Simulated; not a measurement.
Total energies of W(SMe2)(CO)5 (C7H6O5SW) from the program at PBE0-D4/def2-SVP, gas phase (1 Eh = 27.2114 eV = 2625.5 kJ/mol). The reference geometry is relaxed at PBE-D4/def2-SVP.

```
            state                    geometry  energy (Eh)
 charge 0 singlet                   reference  -1110.44228
 charge 1 doublet                   reference  -1110.15267
charge -1 doublet                   reference  -1110.45968
 charge 0 triplet  relaxed at PBE-D4/def2-SVP  -1110.35421
```

In the def2 sets W takes a core potential; there is no spin–orbit coupling.

(1) Work out the vertical ionisation energy to the doublet.

(2) Work out the vertical electron affinity, to the doublet.

(3) Give the fundamental gap IE − EA, the Mulliken electronegativity (IE + EA)/2 and the hardness (IE − EA)/2.

(4) Which of the charge 0 states is lowest, and how far above it are the others?

(1) E(charge 1 doublet) − E(charge 0 singlet) = -1110.15267 − (-1110.44228) = 0.28961 Eh = 7.88 eV. For comparison, −ε of the highest occupied level is 6.34 eV at this level, 1.54 eV less.

(2) E(charge 0 singlet) − E(charge -1 doublet) = -1110.44228 − (-1110.45968) = 0.01740 Eh = 0.47 eV. The basis lacks diffuse functions, which makes affinities too small.

(3) From the values in Eh: IE − EA = 0.28961 − 0.01740 = 0.27221 Eh = 7.41 eV; (IE + EA)/2 = 4.18 eV; (IE − EA)/2 = 3.70 eV. The HOMO–LUMO gap of the same run is 4.36 eV, 3.05 eV smaller than the fundamental gap.

(4) The singlet. triplet: -1110.35421 − (-1110.44228) = 0.08807 Eh = 231.2 kJ/mol. A quintet, which d6 allows, wasn't run and may lie lower. The triplet differs in its bonds from the reference.

At PBE0-D4/def2-SVP the highest occupied level of the charge -1 doublet lies above zero (up to 1.10 eV). By energy differences its removal costs 0.47 eV (vertical, to the charge 0 singlet, at PBE0-D4/def2-SVP); self-interaction error and the lack of diffuse functions both raise the level.

Time and hardware: 4 timed runs behind this (PBE0-D4/def2-SVP single point; inputs of 20 atoms) needed 12 to 41 s of wall time each, on 4 threads of Arm Neoverse V2. Launch command: `dft run in.yaml --threads 4 --pin off --events-out ev --progress --plain --max-ram 6963MiB`. The hosts were shared with other jobs. The program was a development build.
